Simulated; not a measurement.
Reactions of CH$_{8}$AsBSi (`B[SiH2][AsH]C`).

Calculated with an electronic-structure code (gas phase, PBE0-D4/def2-TZVP geometries, no zero-point term in ΔE). CCSD(T)/CBS adds triple-zeta CCSD(T) − MP2 to the extrapolated MP2 energy (def2 sets, frozen cores). This one scheme is used for every species. Functionals use def2-TZVPP. B3LYP here is the variant with VWN-RPA as its local correlation; programs differ in this. For As outer-core shells are correlated without core-valence functions, which leaves a few kJ/mol of doubt a bond. Scalar relativity is left out up to krypton. Each species was taken in one conformer, which may not be the lowest.

```csv
reaction,CCSD(T)/CBS(def2) (kJ/mol)
`B[SiH2][AsH]C` + `OC(O)O` → `BOC(O)O` + `C[AsH][SiH3]`,?
`B[SiH2][AsH]C` + `SBS` → `BSBS` + `C[AsH][SiH3]`,-96
`B[SiH2][AsH]C` + `BS` → `BSB` + `C[AsH][SiH3]`,-85
`B[SiH2][AsH]C` + `N=CF` → `BN=CF` + `C[AsH][SiH3]`,-126
`B[SiH2][AsH]C` + `[CH2]1[NH][AlH]1` → `B[N]1[CH2][AlH]1` + `C[AsH][SiH3]`,-156
`B[SiH2][AsH]C` + `N[SiH]([SiH3])S` → `BN[SiH]([SiH3])S` + `C[AsH][SiH3]`,?
```

Question: Fill in the missing values. (An estimate is asked.)

Answer: Computed: `B[SiH2][AsH]C` + `OC(O)O` → `BOC(O)O` + `C[AsH][SiH3]`: -154.8 kJ/mol; `B[SiH2][AsH]C` + `N[SiH]([SiH3])S` → `BN[SiH]([SiH3])S` + `C[AsH][SiH3]`: -161.7 kJ/mol.

Largest T1 diagnostic: 0.015, for `BSBS`.

Wall times of runs on species here (5 to 13 atoms): PBE0-D4/def2-TZVPP single point (14 runs), 0.55 to 4.7 s each; PBE0-D4/def2-TZVP vibrational analysis (11 runs), 8 s to 2 min each. They ran on 2 to 4 threads of various AMD EPYC, Arm Neoverse and Intel Xeon processors (where recorded). Some hosts were shared, so the times are rough. The program was a development build.
